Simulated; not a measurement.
Isolated molecules relaxed with PBE0-D4/def2-TZVP; ΔE leaves out vibrations. CBS: MP2 limit from def2 TZ/QZ plus the TZ coupled-cluster correction, frozen cores. Functionals use def2-TZVPP. B3LYP here is the variant with VWN-RPA as its local correlation; programs differ in this. One conformer a species, not always the lowest.

`C[SiH2]SCF` → `C[SiH2]C(F)S`  (isomerisation)

`C[SiH2]SCF`:

Cartesian coordinates in Å:
```
C -1.775 0.244 0.274
Si -0.300 1.012 -0.563
S 1.052 -0.442 -1.380
C 1.792 -1.047 0.145
F 0.936 -1.843 0.873
H -2.438 1.019 0.670
H -1.453 -0.396 1.098
H -2.340 -0.368 -0.432
H -0.703 1.837 -1.730
H 0.473 1.843 0.402
H 2.098 -0.214 0.781
H 2.658 -1.646 -0.139
```

`C[SiH2]C(F)S`:

Cartesian coordinates in Å:
```
C 0.536 -1.315 -0.758
Si 0.562 0.539 -0.550
C -0.405 1.059 1.005
F 0.272 0.615 2.139
S -2.116 0.531 1.003
H 0.860 -1.808 0.161
H -0.457 -1.684 -1.023
H 1.221 -1.609 -1.557
H 1.960 1.021 -0.381
H -0.057 1.235 -1.708
H -0.465 2.151 1.070
H -1.910 -0.734 0.598
```

Question: Is it downhill or uphill in electronic energy at CCSD(T)/CBS, and by how much? (Estimate.)

Answer: Computed: Uphill: ΔE = +0.75 eV.

Question: What do these levels give: r2SCAN-D4, PBE0-D4, ωB97X-V, r2SCAN, B3LYP, HF/def2-TZVPP, CCSD/def2-TZVPP, CCSD(T)/def2-TZVPP, HF/def2-QZVPP, HF/CBS(def2), MP2/CBS(def2), CCSD/CBS(def2)? (Estimate.)

Answer: the program gave: r2SCAN-D4 0.76, PBE0-D4 0.77, ωB97X-V 0.75, r2SCAN 0.76, B3LYP 0.75, HF/def2-TZVPP 0.83, CCSD/def2-TZVPP 0.75, CCSD(T)/def2-TZVPP 0.74, HF/def2-QZVPP 0.83, HF/CBS(def2) 0.83, MP2/CBS(def2) 0.80, CCSD/CBS(def2) 0.76 eV.

Largest T1 diagnostic among the species: 0.012.

From PBE to PBE0 (25 % exact exchange), in def2-TZVPP and without D4, ΔE moves by +0.03 eV. In def2-TZVPP, CCSD(T) changes the Hartree–Fock value by −0.09 eV (the triples alone add −0.01 eV) and MP2 changes it by −0.05 eV.

Wall-clock times of runs on species here (12 atoms): PBE0-D4/def2-TZVPP single point (2 runs), 2.1 to 3.2 s each; r2SCAN-D4/def2-TZVPP single point (2 runs), 2.9 to 5 s each; wB97X-V/def2-TZVPP single point (2 runs), 4.9 to 8.5 s each; PBE0-D4/def2-TZVP relaxation (2 runs), 15 to 38 s each; CCSD(T)/def2-TZVPP single point (2 runs), 90 s to 3.3 min each; PBE0-D4/def2-TZVP vibrational analysis, 3.7 min. They ran on 4 threads of Arm Neoverse V2 or Intel Xeon Platinum 8559C (where recorded). Some hosts were shared with other jobs. The program was a development build.
